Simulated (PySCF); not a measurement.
Electrostatic solvation of a mixed set.

Computed with PySCF at PBE0/pcSseg-1, non-relativistic, each on one gas-phase PBE0-D3(BJ)/def2-SVP geometry that isn't relaxed in the solvent. The solvent is an IEF-PCM continuum (van der Waals radii × 1.2). Specific hydrogen bonds and non-electrostatic terms are outside this model. Spin–orbit coupling is left out although an atom past zinc is present.

**Question.** Order them by E(solvent) − E(gas) in chloroform (ε = 4.711), most negative first (kcal/mol).
A. `[CH3:1][CH:2]([CH3:3])[O:4][c:5]1[cH:6][cH:7][s:8][cH:9]1` with C1–C2–O4–C5 72°, C2–O4–C5–C6 13°
B. `[CH3:1][N:2]([CH3:3])[GeH2:4][CH2:5][F:6]` with C1–N2–Ge4–C5 71°, N2–Ge4–C5–F6 -64°
C. `[CH3:1][O:2][Si:3]([O:4][CH3:5])([O:6][CH3:7])[O:8][CH3:9]` with C1–O2–Si3–O4 44°, O2–Si3–O4–C5 -166°, O2–Si3–O6–C7 -43°, O2–Si3–O8–C9 -74°
D. `[CH3:1][C:2](=[S:3])[C@@H:4]1[CH2:5][CH2:6][O:7][BH:8][O:9]1` with C1–C2–C4–C5 108°, C2–C4–C5–C6 -175°, C4–C5–C6–O7 52°, C5–C6–O7–B8 -26°, C6–O7–B8–O9 -1°

**Answer.** D (-4.1), C (-3.8), A (-3.3), B (-2.3).

```csv
SMILES,charge,ΔE (kcal/mol),polarisation term (kcal/mol),HOMO shift (eV),dipole gas (D),dipole solvent (D),atoms
CC(=S)[C@@H]1CCOBO1,0,-4.1,-4.6,-0.06,1.11,1.40,18
CO[Si](OC)(OC)OC,0,-3.8,-4.0,-0.11,0.05,0.06,21
CC(C)Oc1ccsc1,0,-3.3,-3.6,-0.09,2.01,2.52,19
C[N](C)[GeH2][CH2]F,0,-2.3,-2.5,+0.06,1.39,1.68,16
```

The polarisation term is half the interaction of the solute with the induced surface charges.

Timing: 8 timed runs behind this (PBE0/pcSseg-1 NMR shielding; inputs of 16 to 21 atoms) took 37 s to 2 min of wall time each (median 73 s), on one thread of Arm Neoverse N1 (where recorded). Some hosts were shared with other jobs.
